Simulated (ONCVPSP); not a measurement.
# Pseudopotentials across the periodic table

Generated with ld1.x 7.5 (TM, RRKJ, ultrasoft, PAW), atompaw 4.2 or ONCVPSP 4.0.1. The cutoff is in Ry: for ld1.x and atompaw files where the sum of valence levels is converged to 10 mRy in a Bessel basis, for ONCV files where the hardest occupied wave has 1 mHa per electron of residual kinetic energy. The error is the largest all-electron minus pseudo excitation energy over each file’s own four to seven test configurations (ionisations up to +4, promotions, holes and added fractions of an electron), all of which were solved. The labels leave out finer settings (local radius, basis sizes, second energies), which also bear on the numbers. Spin-polarised tests are not counted. The rows are a selection from randomly drawn settings: files with unsolved tests, undetermined cutoffs or missed reference levels are left out.

A true bound ghost makes a file unfit for plane-wave use even where its test errors are small: the radial tests pick states by their node count and pass the ghost by.

| element | potential | cutoff (Ry) | largest error (meV) | bound ghosts |
| --- | --- | --- | --- | --- |
| Al | ONCV, LDA (Perdew-Wang 92), scalar-relativistic, rc 2.10/1.85/1.65 (spd), local smoothed, core correction yes, reference 3s1.5, qcut 2.5/4.1/6.7, projectors 3/2/2 | 40 | +48 | none |
| Cl | ONCV, BLYP, scalar-relativistic, rc 0.80/0.75/0.80 (spd), local smoothed, core correction yes, reference 2s2 2p6 3s2 3p2, qcut 12.6/14.6/11.6, projectors 2/2/1 | 637 | +702 | none |
| Ca | ONCV, PBE, scalar-relativistic, rc 2.35/1.85/2.15 (spd), local smoothed, core correction yes, reference 3s2 3p6 4s2, qcut 6.7/8.8/4.6, projectors 2/1/1 | 27 | -40 | s |
| Se | ONCV, PBE, non-relativistic, rc 1.45/1.95 (sp), local smoothed, core correction yes, reference 4s2 4p4, qcut 3.8/3.5, projectors 2/2 | 66 | -86 | none |

**Question.** Fill in the row for Tc: ONCV, PBE, scalar-relativistic, rc 1.95/1.80/2.15 (spd), local smoothed, core correction no, reference 4s2 4p6 4d5 5s2, qcut 4.7/9/7.1, projectors 2/3/2.

**Answer.** cutoff 37 Ry, largest error -9.6 meV, bound ghosts: none.

**Question.** Fill in the row for Rn: ONCV, PBE, scalar-relativistic, rc 1.40/1.55/1.55 (spd), local smoothed, core correction yes, reference 5s2 5p6 5d10 6s2 6p5.5, qcut 8.5/9.3/8.7, projectors 2/2/2.

**Answer.** cutoff 61 Ry, largest error -55 meV, bound ghosts: none.

**Question.** Fill in the row for Pd: ONCV, PBE, scalar-relativistic, rc 1.30/1.70/1.35 (spd), local smoothed, core correction yes, reference 4s2 4p6 4d9 5s1, qcut 9.2/7.9/8, projectors 2/2/1.

**Answer.** cutoff 66 Ry, largest error -2.3 meV, bound ghosts: none.

Run times: 7 timed runs behind this needed 2.2 to 5 s of wall time each (median 2.9 s), on one thread (processor not recorded).
